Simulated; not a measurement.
All-electron atom: Ds X in [Rn] 5f14 6d1.

Method: scalar-relativistic Kohn-Sham, PBE, spin-polarised, spherical densities, finite nucleus; open shells are filled with parallel spins first (spin-orbit coupling, left out, can overturn this in heavy ions); Fermi nuclear charge, rms radius 6.05 fm (estimated from 0.836 A^(1/3) + 0.57 fm); computed with a radial shooting solver on a logarithmic mesh with Libxc functionals.

Energy parts (hartree):
| part | energy |
|---|---|
| total | -44655.3672 |
| kinetic | 58186.6658 |
| electron-nucleus | -117710.8406 |
| Hartree | 15523.3768 |
| exchange-correlation | -654.5692 |

Orbitals (lengths in bohr, moments of r in powers of bohr; <r^-3> diverges for s and p1/2; r(90%) holds 90 % of the orbital's charge):
orbital	occ.	eigenvalue (hartree)	<r^2>	r(90%)	<r>	<r^-3>
1s down	1	-6726.978	0.0001500	0.0193	0.01016	-
1s up	1	-6726.978	0.0001500	0.0193	0.01016	-
2s up	1	-1360.838	0.002185	0.0674	0.04262	-
2s down	1	-1360.837	0.002185	0.0674	0.04262	-
2p up	3	-1037.078	0.002232	0.0700	0.04255	106400
2p down	3	-1037.076	0.002232	0.0700	0.04255	106400
3s up	1	-366.1546	0.01418	0.164	0.1111	-
3s down	1	-366.1539	0.01418	0.164	0.1111	-
3p up	3	-279.5284	0.01679	0.180	0.1201	27780
3p down	3	-279.5276	0.01679	0.180	0.1201	27780
3d up	5	-224.8056	0.01431	0.171	0.1107	2505
3d down	5	-224.8042	0.01431	0.171	0.1107	2505
4s up	1	-106.6902	0.06345	0.339	0.2370	-
4s down	1	-106.6886	0.06345	0.339	0.2370	-
4p up	3	-78.63419	0.07952	0.381	0.2647	7996
4p down	3	-78.63274	0.07952	0.381	0.2647	7996
4d up	5	-57.79758	0.08576	0.402	0.2733	678.4
4d down	5	-57.79584	0.08576	0.402	0.2733	678.4
4f up	7	-38.15397	0.07798	0.396	0.2600	159.0
4f down	7	-38.15230	0.07798	0.396	0.2600	159.0
5s up	1	-30.49093	0.2467	0.660	0.4697	-
5s down	1	-30.48698	0.2467	0.660	0.4697	-
5p up	3	-21.20854	0.3290	0.766	0.5415	2248
5p down	3	-21.20511	0.3289	0.766	0.5415	2248
5d up	5	-13.69261	0.4249	0.883	0.6126	167.2
5d down	5	-13.68905	0.4247	0.882	0.6125	167.2
6s up	1	-9.02508	1.022	1.34	0.9592	-
6s down	1	-9.00702	1.018	1.34	0.9574	-
5f up	7	-6.78406	0.6349	1.12	0.7400	27.83
5f down	7	-6.77634	0.6324	1.11	0.7386	27.91
6p up	3	-6.48669	1.500	1.63	1.162	477.4
6p down	3	-6.45492	1.495	1.63	1.160	481.3
6d up	1	-4.39504	2.333	2.05	1.448	28.69
6d down	0	-4.35528	2.332	2.05	1.447	28.81

The highest occupied level is 6d up at -119.60 eV. For comparison, the ionisation energy in NIST's Atomic Spectra Database is 128 eV (theoretical). In exact Kohn-Sham theory the highest level is minus the ionisation energy, but local and semilocal functionals leave it too shallow, through self-interaction and a potential that decays too fast; potentials with the right tail come closer. The spin density at the nucleus is -67.98 e/bohr^3 (1s -0.39, 2s -4.58, 3s 1.69, 4s 2.85, 5s 0.31, 6s -67.85).

The run behind this took 0.38 s (wall time) on one thread (processor not recorded).
